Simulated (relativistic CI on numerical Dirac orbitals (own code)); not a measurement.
Computed by Dirac-Coulomb-Breit CI, KLI orbitals optimised for each configuration, model QED, unscaled Slater integrals (own radial code, finite nucleus).

The strongest absorption lines from the ground level of an ion, among the configurations computed and to levels below about 245 eV (vacuum wavelength in Å, gf): 52.715 (0.17), 53.358 (0.12), 61.175 (2), 62.408 (1.3), 63.555 (0.98), 63.875 (0.4), 64.766 (0.34), 68.166 (0.1).

**Question.** Which ion is it?
A. Hs XXXV
B. Hs XXXIII
C. Hs XXXVII
D. No XXIX

**Answer.** A. Hs XXXV has 74 electrons and the ground level 5s2 5p6 5d6 3F_4; the strongest line goes to 5s2 5p6 5d5 5f 3G°_5. The pattern of lines fixes the number of electrons, and along that sequence the line energies rise steadily with the charge (about as its square where n changes within one kind of shell, about linearly where n is kept but much faster in heavy ions where fine structure, which grows about as Z⁴, sets the gap, and irregularly where shells cross), which fixes Z. Configurations outside the model, such as inner-shell arrays, can give stronger lines. At this charge energies of transitions that change n are usually good to better than 1 %, and those within a shell (Δn = 0) to a few per cent. Terms inside the open d or f shell come out 10 to 20 % too wide with unscaled integrals.

LS names give the leading component of a level, which can be under half, so a name can repeat, a term be missing and a line seem to break the LS rules.

The calculation behind this needed 2.4 s (wall time) on one thread (processor not recorded).
